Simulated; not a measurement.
Q: U, configuration [Rn] 5f3.5 6d1 7s1.5 (fractional occupations, a model configuration). Method: scalar-relativistic Kohn-Sham, LDA (Slater exchange, Perdew-Wang correlation), spin-unpolarised, spherical densities, finite nucleus; Fermi nuclear charge, rms radius 5.8571 fm; computed with a radial shooting solver on a logarithmic mesh with Libxc functionals. Some entries of the table are withheld. Estimate them.

orbital,occ.,eigenvalue (eV),<1/r> (bohr^-1),<r^2> (bohr^2)
1s,2,-115831.9,122.4,0.0002623
2s,2,-21660.27,28.87,(1)
2p,6,-18017.22,24.15,0.003498
3s,2,-5467.141,10.65,0.02509
3p,6,-4455.222,(2),0.02687
3d,10,-3572.277,8.646,0.02237
4s,2,-1390.401,4.648,(3)
4p,6,-1059.558,4.091,0.1353
4d,10,-725.2877,3.696,0.1476
4f,14,-370.6988,(4),0.1473
5s,2,-307.4591,2.099,0.4973
5p,6,-204.8276,1.810,0.6337
5d,10,-96.7436,1.497,0.8889
6s,2,-46.2871,0.8916,2.441
6p,6,-22.0208,0.7026,3.819
7s,1.5,-4.0504,0.3009,19.55
6d,1,-1.8990,0.3740,14.97
5f,3.5,-1.7917,0.8803,3.298

A: 
(1) 2s <r^2> (bohr^2): 0.003918
(2) 3p <1/r> (bohr^-1): 9.316
(3) 4s <r^2> (bohr^2): 0.1159
(4) 4f <1/r> (bohr^-1): 3.353

Timing: the calculation behind this took 0.18 s (wall time) on one thread (processor not recorded).
